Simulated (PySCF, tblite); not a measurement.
Isomers of [C7H8N2]+ (charge +1 and doublet state), one GFN2-xTB conformer each. Single-point energies are computed at B3LYP/pcH-1 (PySCF, gas phase, no added dispersion term), electronic only. GFN2-xTB treats the open shell by occupation alone, and not every SCF solution was tested for stability.

Task: Rank them by B3LYP/pcH-1 energy, lowest first (kcal/mol).
A. `[CH2:1]=[N:2][c:3]1[cH:4][cH:5][cH:6][c:7]([NH2+:8])[cH:9]1` (charge +1 and doublet state) with C1–N2–C3–C4 -99°, C6–C7–N8–H 180° and 2°
B. `[CH3:1][C+:2]=[C:3][C@@H:4]([C:5]#[N:6])/[CH:7]=[N:8]/[CH3:9]` (charge +1 and doublet state) with C3–C4–C7–N8 -99°

Result: A (0.0), B (91.5).

As drawn, the lower has an N–H bond, which the higher lacks. GFN2-xTB itself gives, in the same order: 0.0, 77.6. Both levels put the same isomer lowest.

Task: What happens when harmonic zero-point energies from GFN2-xTB frequencies are added?

Result: 
```
                    SMILES  ZPE (kcal/mol)  electronic (kcal/mol)  with ZPE (kcal/mol)
       C=Nc1cccc([NH2+])c1            82.4                    0.0                  0.0
C[C+]=[C][C@@H](C#N)/C=N/C            79.0                   91.5                 88.1
```

The zero-point energies span 3.4 kcal/mol. The order is unchanged.

Wall-clock times with 17 atoms in the input: PySCF (2 runs), 90 s to 3.3 min each. They ran on one thread of AMD EPYC or Intel Xeon at 2.6 GHz. The times give a sense of scale. The hosts were shared, so the times are rough.
